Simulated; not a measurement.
Reactions of CH4ClFGeO, SMILES `[OH][GeH]([F])[CH2]Cl`.

Gas-phase electronic energies from the program, PBE0-D4/def2-TZVP geometries. CBS: MP2 limit from def2 TZ/QZ plus the TZ coupled-cluster correction, frozen cores. This one scheme is used for every species. DFT in def2-TZVPP. For Ge, Se outer-core shells are correlated without core-valence functions, which leaves a few kJ/mol of doubt a bond. Scalar relativity is left out up to krypton. Each species was taken in one conformer, which may not be the lowest. Close contacts that the SMILES don't draw, and that count in the energies: Cl···B 2.14 Å in `S[SiH2]BCCl`.

```tsv
reaction	CCSD/CBS(def2) (kJ/mol)	PBE-D4 (kJ/mol)	HF/CBS(def2) (kJ/mol)	MP2/CBS(def2) (kJ/mol)
`[OH][GeH]([F])[CH2]Cl` + `N[CH2][GeH2][NH2]` → `N[CH2][GeH]([OH])[F]` + `[NH2][GeH2][CH2]Cl`	-10	-10	-9	-10
`[OH][GeH]([F])[CH2]Cl` + `C=[Se]` → `[OH][GeH2][F]` + `ClCC=[Se]`	9	-1	3	4
`[OH][GeH]([F])[CH2]Cl` + `O[SiH](F)[SiH3]` → `[OH][GeH]([F])[F]` + `O[SiH]([SiH3])CCl`	64	52	59	62
`[OH][GeH]([F])[CH2]Cl` + `CCCl` → `CC(Cl)CCl` + `[OH][GeH2][F]`	13	11	13	9
`[OH][GeH]([F])[CH2]Cl` + `Cl[SiH2][SiH](Cl)Cl` → `[OH][GeH]([Cl])[CH2]Cl` + `F[SiH2][SiH](Cl)Cl`	-39	-34	-44	-39
`[OH][GeH]([F])[CH2]Cl` + H–F → `FCCl` + `[OH][GeH2][F]`	75	60	44	88
`[OH][GeH]([F])[CH2]Cl` + `N=CCF` → `[OH][GeH2][CH2]Cl` + `N=CC(F)F`	127	118	127	134
`[OH][GeH]([F])[CH2]Cl` + `CB[SiH2]S` → `[CH3][GeH]([OH])[F]` + `S[SiH2]BCCl`	-28	-38	-5	-40
```

Task: Give the CCSD(T)/CBS values in the same order. (Estimate.)

Result: The calculation gave: -9, 8, 62, 11, -38, 77, 126, -33 kJ/mol.

Largest T1 diagnostic: 0.015, for `C=[Se]`.

Wall times of runs on species here (2 to 12 atoms): PBE-D4/def2-TZVPP single point (23 runs), 0.2 to 3.7 s each on 2 to 4 threads; CCSD(T)/def2-TZVPP single point (23 runs), 0.25 s to 6 min each on 2 to 4 threads, plus one NVIDIA H100 GPU for 2 of the runs. They ran on various AMD EPYC, Arm Neoverse and Intel Xeon processors (where recorded). Some hosts and some GPUs were shared, so the times are rough. The program was a development build.
